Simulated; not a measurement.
Relaxations of different proposals for one formula. [Be(Me)]+, drawn as [Be+][CH3]. Multiplicity 1 throughout.

Atoms are numbered as in this geometry, which each start damages in one way:

```xyz
5

Be    -1.1520    -0.6800    -0.9058
C      0.0329     0.0203     0.0257
H      0.6441    -0.6831     0.6182
H     -0.3207     0.7405     0.7854
H      0.7957     0.6024    -0.5235
```
Charge +1, spin multiplicity 1.

The numbers are results of frozen-core CCSD(T)/def2-TZVP, restricted as run, not measurements.

```csv
,start,first stationary point,final structure,point group,ΔE (kcal/mol)
A,all coordinates scaled by 0.88,minimum,same bonds,C3v,0.0
B,"every atom displaced at random, sigma 0.10 A",minimum,same bonds,C3v,0.0
C,bond C2-H5 stretched by 0.5 A,minimum,same bonds,C3v,0.0
D,"every atom displaced at random, sigma 0.30 A",minimum,same bonds,C3v,0.0
E,"every atom displaced at random, sigma 0.20 A",minimum,same bonds,C3v,0.0
F,bond C2-H4 stretched by 0.9 A,minimum,same bonds,C3v,0.0
G,all coordinates scaled by 1.25,minimum,same bonds,C3v,0.0
```

ΔE is the electronic energy of the final structure above the lowest one found. Bonds are judged by distance (1.2 times the sum of covalent radii, 1.32 for bridging hydrogen, 1.5 where pieces are held stiffly; atoms across a flat four-ring of two O, N, S or halogen bridges, and doubly bridged s-block atoms, are not joined). A few starts can't show that the lowest structure is among them.
Frozen core orbitals: 1, fewer than the noble-gas cores hold.
